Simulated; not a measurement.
Species: the europium ion Eu2+. Configuration: [Xe] 4f7.

Calculated with a radial shooting solver on a logarithmic mesh with Libxc functionals: Dirac Kohn-Sham, PBE, spin-unpolarised, spherical densities, finite nucleus; open shells are shared between the two j in proportion to 2j + 1; Fermi nuclear charge, rms radius 5.1115 fm.

Energy parts (hartree):
| part | energy |
|---|---|
| total | -10850.7549 |
| kinetic | 11796.7237 |
| electron-nucleus | -26595.9693 |
| Hartree | 4191.3924 |
| exchange-correlation | -242.9017 |

Orbitals (lengths in bohr, moments of r in powers of bohr; <r^-3> diverges for s and p1/2; r(90%) holds 90 % of the orbital's charge):
orbital  occ.  eigenvalue (hartree)  <r^-3>      <r^4>  r(90%)   <1/r>
1s1/2       2             -1775.979       -  1.226e-06  0.0403   70.22
2s1/2       2             -291.9156       -  0.0001954   0.147   16.72
2p1/2       2             -276.9838       -  0.0001212   0.130   16.70
2p3/2       4             -253.1693    9386  0.0001578   0.139   14.82
3s1/2       2             -64.61871       -   0.007644   0.366   6.087
3p1/2       2             -58.16614       -   0.006975   0.359   6.002
3p3/2       4             -53.31140    1975   0.008496   0.377   5.528
3d3/2       4             -42.14055   330.6   0.006202   0.349   5.404
3d5/2       6             -41.08420   295.1   0.006593   0.354   5.285
4s1/2       2             -13.22231       -     0.1907   0.813   2.538
4p1/2       2             -10.72928       -     0.2185   0.843   2.432
4p3/2       4              -9.65862   436.5     0.2660   0.885   2.271
4d3/2       4              -5.55426   61.63     0.3897   0.975   2.051
4d5/2       6              -5.36222   54.26     0.4156   0.991   2.011
5s1/2       2              -2.13667       -      6.819    1.99  0.9637
5p1/2       2              -1.46801       -      11.59    2.28  0.8466
5p3/2       4              -1.32721   56.56      14.69    2.42  0.7906
4f5/2       3              -0.60570   7.004      4.597    1.66   1.426
4f7/2       4              -0.58290   6.734      5.050    1.70   1.406

The highest occupied level is 4f7/2 at -15.862 eV. Summed over all electrons, <r^2> = 40.15 bohr^2, which gives a Langevin (diamagnetic) susceptibility term of -31.8 x 10^-6 cm^3/mol. For comparison, the ionisation energy in NIST's Atomic Spectra Database is 24.84 eV (semi-empirical). In exact Kohn-Sham theory the highest level is minus the ionisation energy, but local and semilocal functionals leave it too shallow, through self-interaction and a potential that decays too fast; potentials with the right tail come closer.

Beside tabulated values, note that spin-unpolarised runs miss the spin-polarisation part of the exchange energy of open shells.

The calculation behind this took 0.19 s on one thread of Arm Neoverse N1. The host was shared, so the time is rough.
